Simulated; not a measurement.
Mulliken charges of CH5FGeO2, SMILES `C[O][GeH]([OH])[F]` from PBE/def2-TZVPP (PBE0-D4/def2-TZVP geometry).

```tsv
atom	x (Å)	y (Å)	z (Å)	charge (e)
C1	-1.400	0.618	0.406	-0.150
O2	-0.045	1.021	0.487	-0.339
Ge3	1.236	-0.055	-0.014	0.706
O4	0.883	-0.736	-1.597	-0.386
F5	1.263	-1.432	1.046	-0.343
H6	-1.630	-0.152	1.150	0.107
H7	-2.016	1.495	0.611	0.106
H8	-1.652	0.238	-0.589	0.102
H9	2.555	0.696	0.067	0.003
H10	0.806	-1.693	-1.568	0.195
```

Problem. By hand: the dipole of these point charges (1 e Å = 4.8032 D).

Solution. Σ q r = (-0.068, 0.136, -0.156) e Å, of length 0.218 e Å = 1.05 D.

Problem. How does the dipole of the full density compare? (An estimate is asked.)

Solution. The calculation gave: (-0.081, -0.062, -0.112) e Å, 0.73 D; the point charges give 1.44 times that, at 64° from its direction.

Point charges leave out the atoms' own dipoles, such as those of lone pairs, and Mulliken's split depends on the basis, so the two needn't agree.

Wall-clock times of runs on this molecule (10 atoms): PBE0-D4/def2-TZVPP single point, 4 s on 2 threads; PBE0-D4/def2-TZVP relaxation, 46 s on one NVIDIA H100 GPU, with 2 threads. The processor was AMD EPYC 7R13. The hosts and some GPUs were shared, and the program was a development build.
